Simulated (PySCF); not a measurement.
## U(72+) (uranium, charge +72) across methods

[Ar] 3d2, high-spin 3F determinant. Calculation: PySCF 2.14, in an even-tempered Gaussian basis (17 s from 24 bohr⁻², ratio 2.5; 13 p from 31 bohr⁻², ratio 2.5; 7 d from 31 bohr⁻², ratio 2.5; 4 f from 110 bohr⁻², ratio 2.7; 3 g from 160 bohr⁻², ratio 2.7); scalar relativity by spin-free X2C-1e.

```
method   E (hartree)  mean ε 3p α (eV)  mean ε 3p β (eV)  mean ε 3d α (eV)  Σ⟨r²⟩ (bohr²)   ⟨S²⟩
r2SCAN     -21966.97           -9614.3           -9595.4           -8829.4         0.2510  2.000
 B97-3     -21966.17           -9630.6           -9609.7           -8845.4         0.2510  2.000
  TPSS     -21967.54           -9606.2           -9589.7           -8821.7         0.2510  2.000
   LDA     -21950.72           -9600.9           -9584.5           -8816.1         0.2511  2.000
   UHF  -21963.36834           -9701.9           -9667.0           -8913.3         0.2510  2.000
  PBE0     -21966.71           -9628.8           -9608.1           -8843.8         0.2510  2.000
   PBE     -21967.50           -9603.8           -9587.7           -8820.1         0.2510  2.000
```

Spin-orbit coupling is strong in this species (close to jj coupling), so the high-spin LS determinant is a model state, not a physical level.
